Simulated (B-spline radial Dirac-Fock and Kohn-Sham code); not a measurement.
**Scattering functions of Ac⁺**

System: the Ac⁺ ion, configuration [Rn] 7s1 7p1 (an excited configuration).

The computed values come from a radial B-spline solver: Dirac-Fock orbitals of the configuration average with a finite nucleus. f₀ is the Fourier transform of the spherical electron density, S the Waller-Hartree incoherent function, and s = sin θ/λ.

```
s (Å⁻¹)      f₀       S
      0  88.000   0.000
   0.05  86.311   1.980
    0.1  82.651   5.120
   0.15  78.584   8.156
    0.2  74.423  11.136
   0.25  70.295  14.015
    0.3  66.381  16.753
   0.35  62.780  19.262
    0.4  59.492  21.510
   0.45  56.469  23.560
    0.5  53.663  25.501
    0.6  48.577  29.227
    0.7  44.116  32.750
    0.8  40.235  36.012
    0.9  36.865  38.983
      1  33.911  41.640
    1.1  31.280  43.988
    1.2  28.903  46.073
    1.4  24.777  49.704
    1.6  21.427  52.909
    1.8  18.823  55.837
      2  16.877  58.539
    2.5  13.857  64.354
      3  11.815  68.739
    3.5   9.932  71.912
      4   8.251  74.290
      5   5.990  77.724
      6   4.907  80.112
```

f₀ starts at the number of electrons, 88, and has fallen to half at s ≈ 0.70 Å⁻¹. The sum of ⟨r²⟩ over the electrons is 101.5 bohr².
